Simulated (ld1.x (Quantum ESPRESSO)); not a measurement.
**Te: ultrasoft pseudisation with LDA (PZ), scalar-relativistic reference atom.**

The input file (ld1.x (Quantum ESPRESSO) 7.5):

```
&input
   title='Te', zed=52., rel=1, dft='PZ', iswitch=3,
   config='[Kr] 4d10 5s2 5p4',
   nld=2, rlderiv=1.85, eminld=-3.0, emaxld=5.0, deld=0.02
 /
 &inputp
   pseudotype=3, tm=.true., lloc=-1, rcloc=1.60,
   nlcc=.true.,
   file_pseudopw='Te.UPF', file_wfcaegen='ae.wfc', file_wfcncgen='nc.wfc', file_beta='beta', file_chi='chi', file_wfcusgen='us.wfc'
 /
4
5S  1  0   2.00   0.00  1.50  1.70  0.0
5S  1  0   0.00  -0.50  1.50  1.70  0.0
5P  2  1   4.00   0.00  1.40  1.70  0.0
5P  2  1   0.00   0.40  1.40  1.70  0.0
 &test
   configts(1)='5s2 5p4'
 /
```

Command:

```bash
ld1.x < Te.in > Te.out
```

Resulting log (shortened: banner, matrices, multipoles, cross overlaps and the repeated all-electron block are left out):

```
[... start of the log left out ...]
       Warning: n=1, l=0 expected 0 nodes, found 1
       Setting wfc to zero for this iteration
       (This warning will only be printed once per wavefunction)

       Zero norm: self consistency problem; state:  1 (l=  0, j=0.0)
       Zero norm: self consistency problem; state:  1 (l=  0, j=0.0)
       Zero norm: self consistency problem; state:  1 (l=  0, j=0.0)
       Zero norm: self consistency problem; state:  1 (l=  0, j=0.0)
       Zero norm: self consistency problem; state:  1 (l=  0, j=0.0)
       Zero norm: self consistency problem; state:  1 (l=  0, j=0.0)
       Zero norm: self consistency problem; state:  1 (l=  0, j=0.0)
       Zero norm: self consistency problem; state:  1 (l=  0, j=0.0)
       Zero norm: self consistency problem; state:  1 (l=  0, j=0.0)
       Zero norm: self consistency problem; state:  1 (l=  0, j=0.0)
       Zero norm: self consistency problem; state:  1 (l=  0, j=0.0)
       Zero norm: self consistency problem; state:  1 (l=  0, j=0.0)
       Zero norm: self consistency problem; state:  1 (l=  0, j=0.0)
       Zero norm: self consistency problem; state:  1 (l=  0, j=0.0)
       Zero norm: self consistency problem; state:  1 (l=  0, j=0.0)
       Zero norm: self consistency problem; state:  1 (l=  0, j=0.0)
       Zero norm: self consistency problem; state:  1 (l=  0, j=0.0)
       Zero norm: self consistency problem; state:  1 (l=  0, j=0.0)
       Zero norm: self consistency problem; state:  1 (l=  0, j=0.0)
       Zero norm: self consistency problem; state:  1 (l=  0, j=0.0)
       Zero norm: self consistency problem; state:  1 (l=  0, j=0.0)
       Zero norm: self consistency problem; state:  1 (l=  0, j=0.0)
       Zero norm: self consistency problem; state:  1 (l=  0, j=0.0)
       Zero norm: self consistency problem; state:  1 (l=  0, j=0.0)
       Zero norm: self consistency problem; state:  1 (l=  0, j=0.0)

 %%%%%%%%%%%%%%%%%%%%%%%%%%%%%%%%%%%%%%%%%%%%%%%%%%%%%%%%%%%%%%%%%%%%%%%%%%%%%%
     Error in routine run_pseudo (1):
     Errors in PS-KS equation
 %%%%%%%%%%%%%%%%%%%%%%%%%%%%%%%%%%%%%%%%%%%%%%%%%%%%%%%%%%%%%%%%%%%%%%%%%%%%%%

     stopping ...
```

The run stopped because the pseudo-atom solver did not find the valence states with the expected number of nodes, which is the usual sign of a ghost state.

The run took about 0.9 s on one core of a shared server CPU.
